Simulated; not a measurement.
Ideal-gas functions of CH3FO2Si (`O=CO[SiH2]F`) at 600 K and 1 bar, from a frequency run at PBE0-D4/def2-TZVP.

Molar mass 94.12 g/mol, point group C1 (symmetry number 1), electronic degeneracy 1, moments of inertia 62.153, 172.872, 205.029 u Å². Harmonic wavenumbers (cm⁻¹, unscaled): 85, 146, 187, 342, 639, 728, 746, 809, 889, 941, 973, 1059, 1215, 1393, 1830, 2291, 2303, 3065.

Use S(trans) = R[1.5 ln M + 2.5 ln T − 1.1517]; rotational temperatures θ = 24.2544 K / I; S(rot) = R[ln(√π/σ · √(T³/θAθBθC)) + 1.5]; for each mode x = 1.438777 ν̃/T, S = R[x/(eˣ − 1) − ln(1 − e⁻ˣ)] and H = RT x/(eˣ − 1); 1 cm⁻¹ = 0.0119627 kJ/mol; R = 8.31446 J/(mol·K).

Problem. By hand: the entropy, in J/(mol·K).

Solution. Translation 180.1. Rotation: θ = 0.3902, 0.1403, 0.1183 K, giving 118.0. Vibration, mode by mode: 21.55, 17.08, 15.05, 10.19, 5.53, 4.66, 4.51, 4.00, 3.44, 3.11, 2.93, 2.49, 1.85, 1.32, 0.56, 0.22, 0.22, 0.04, in all 98.8. Electronic 0.0. Sum 396.9 J/(mol·K).

Problem. By hand: H − E and G − E in kJ/mol, counted from the electronic energy.

Solution. Zero-point energy ½ × 19641 × 0.0119627 = 117.5; thermal vibration 30.3; translation, rotation and pV give 4 RT = 20.0. H − E = 167.8 kJ/mol, and G − E = 167.8 − 600 × 396.9/1000 = -70.3 kJ/mol.

Vibration gives 25 % of the entropy, 38.6 J/(mol·K) of it from the modes under 150 cm⁻¹: soft modes count most, and the harmonic formula is weakest for them. The sum counts one conformer and one mirror image; others add a mixing term.

Wall-clock times of runs on this molecule (8 atoms): PBE0-D4/def2-TZVP relaxation, 28 s; PBE0-D4/def2-TZVP vibrational analysis, 1.7 min. They ran on 2 threads of Arm Neoverse V2. The hosts were shared with other jobs. The program was a development build.
